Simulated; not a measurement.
Results of a calculation; reference values are marked as such.
Ionisation ladder of plutonium, from Pu44+ to Pu65+. Each ion is in the ground configuration listed by NIST, and IE = E(next ion) - E(this ion). Level of theory: Dirac Kohn-Sham, PBE, spin-unpolarised, spherical densities, point nucleus; open shells are shared between the two j in proportion to 2j + 1 (a radial shooting solver on a logarithmic mesh with Libxc functionals).

species      configuration  E (hartree)  IE, Delta-SCF (eV)  -e(HOMO) (eV)   HOMO  <r> HOMO (bohr)  IE, NIST (eV)    kind  error (eV)
Pu44+        [Kr] 4d10 4f4  -28491.5825              2155.6         2109.9  4f7/2            0.297           2150  theory        +5.6
Pu45+        [Kr] 4d10 4f3  -28412.3639              2232.9         2186.4  4f7/2            0.294           2230  theory        +2.9
Pu46+        [Kr] 4d10 4f2  -28330.3077              2311.1         2264.0  4f7/2            0.291           2310  theory        +1.1
Pu47+        [Kr] 4d10 4f1  -28245.3771              2390.3         2342.5  4f7/2            0.289           2390  theory        +0.3
Pu48+            [Kr] 4d10  -28157.5361              2801.0         2739.1  4d5/2            0.311           2774  theory       +27.0
Pu49+             [Kr] 4d9  -28054.6008              2875.4         2812.9  4d5/2            0.310           2844  theory       +31.4
Pu50+             [Kr] 4d8  -27948.9320              2950.4         2887.2  4d5/2            0.308           2918  theory       +32.4
Pu51+             [Kr] 4d7  -27840.5085              3025.9         2962.1  4d5/2            0.306           2997  theory       +28.9
Pu52+             [Kr] 4d6  -27729.3093              3102.0         3037.6  4d5/2            0.304           3072  theory       +30.0
Pu53+             [Kr] 4d5  -27615.3139              3178.6         3113.6  4d5/2            0.303           3146  theory       +32.6
Pu54+             [Kr] 4d4  -27498.5019              3255.8         3190.2  4d5/2            0.301           3290  theory       -34.2
Pu55+             [Kr] 4d3  -27378.8536              3333.5         3267.2  4d5/2            0.299           3366  theory       -32.5
Pu56+             [Kr] 4d2  -27256.3495              3411.7         3344.8  4d5/2            0.298           3449  theory       -37.3
Pu57+             [Kr] 4d1  -27130.9709              3490.4         3422.9  4d5/2            0.296           3527  theory       -36.6
Pu58+                 [Kr]  -27002.6998              3959.9         3804.9  4p3/2            0.302           3836  theory      +123.9
Pu59+    [Ar] 3d10 4s2 4p5  -26857.1772              4038.8         3882.6  4p3/2            0.300           3911  theory      +127.8
Pu60+    [Ar] 3d10 4s2 4p4  -26708.7537              4118.0         3960.4  4p3/2            0.299           3993  theory      +125.0
Pu61+    [Ar] 3d10 4s2 4p3  -26557.4213              4197.3         4038.5  4p3/2            0.298           4068  theory      +129.3
Pu62+    [Ar] 3d10 4s2 4p2  -26403.1742              4276.7         4116.7  4p3/2            0.297           4496  theory      -219.3
Pu63+    [Ar] 3d10 4s2 4p1  -26246.0086              4356.2         4194.9  4p3/2            0.295           4585  theory      -228.8
Pu64+        [Ar] 3d10 4s2  -26085.9212              4834.6         4793.2  4s1/2            0.275           4807  theory       +27.6
Pu65+        [Ar] 3d10 4s1  -25908.2526              4918.1         4876.2  4s1/2            0.275           4890  theory       +28.1

Reference values: NIST Atomic Spectra Database (exp. = measured, semi-emp. = semi-empirical, theory = theoretical value adopted there). The ionisation energy per charge of the ion left behind rises most, in proportion, at Pu48+ ([Kr] 4d10), from 49.797 to 57.163 eV. Spin polarisation and multiplet splitting are left out, so open shells lie too high by an amount that depends on their filling. Sharing an open shell by 2j + 1 raises it above the true ground level by a part of the spin-orbit splitting, which enters the differences from NIST.

Beside tabulated values, note that spin-unpolarised runs miss the spin-polarisation part of the exchange energy of open shells.

Run times: 23 timed runs behind this took 0.11 to 0.18 s of wall time each (median 0.14 s), on one thread (processor not recorded).
